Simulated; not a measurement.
Values are calculated unless marked as measured or tabulated.
Exchange energies: the exact (Fock) value of the Kohn-Sham orbitals and density-functional approximations, as 100 (|E| - |E exact|)/|E exact|, negative where the magnitude is too small. Species: Ra [Rn] 7s2; Si12+ [He]; Cn [Rn] 5f14 6d10 7s2. Level of theory: non-relativistic Kohn-Sham, exchange-only LDA, spin-polarised, spherical densities, point nucleus (a radial shooting solver on a logarithmic mesh with Libxc functionals). Every spin shell is full or empty, so the densities are truly spherical. Functionals are evaluated on that one density, not self-consistently.

functional             Ra     Si12+        Cn
exact (hartree)  -401.127  -8.49246  -595.045
LDA                 -3.68    -14.17     -3.28
B88                 +0.03     -0.76     +0.03
RPBE                -0.26     -0.29     -0.26
PW91                +0.01     -1.67     +0.01
WC                  -0.63     -3.94     -0.56
AM05                -3.50    -10.96     -3.14
EV93                -0.58     +3.85     -0.61
MS2                 -0.70     +0.08     -0.70
Tao-Mo              -0.87     +0.08     -0.84

Run times: 3 timed runs behind this needed 0.04 to 0.33 s of wall time each, on one thread (processor not recorded).
